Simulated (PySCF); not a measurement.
**C₆ coefficients of unlike pairs at PBE**

Calculated with PySCF 2.14 from the dipole response of each species, C₆(A,B) = (3/π) ∫ α_A(iu) α_B(iu) du, in atomic units, from isotropic polarisabilities. For ions this is the dispersion term alone; charge-induced terms of lower order in 1/R come first.

```csv
species,configuration,basis,relativity,α (bohr³),C₆ (like pair)
Rh³⁺,[Kr] 4d6 (5D),aug-cc-pwCVTZ-PP with ECP28MDF (8s8p7d4f3g),core potential,4.874,22.23
Cl²⁺,[Ne] 3s2 3p3 (4S),aug-cc-pwCVDZ (6s5p3d),none,5.907,21.26
Ni²⁺,[Ar] 3d8 (3F),def2-TZVPPD (6s6p4d2f1g),none,2.646,5.923
Rn,[Rn] (1S),aug-cc-pVQZ-PP with ECP60MDF (7s7p5d3f2g),core potential,35.74,439.0
```

Q: Estimate C₆ for Rn with Cl²⁺.

A: The integral gives 94.01. The combination rule 2 C_A C_B / (C_A α_B/α_A + C_B α_A/α_B) gives 92.78 and the geometric mean 96.60.

No spin-orbit coupling is included.

The other pairs:

```csv
pair,C₆
"Cl²⁺, Rh³⁺",21.12
"Rn, Rh³⁺",89.66
"Rn, Ni²⁺",45.45
"Ni²⁺, Cl²⁺",10.61
"Ni²⁺, Rh³⁺",11.32
```
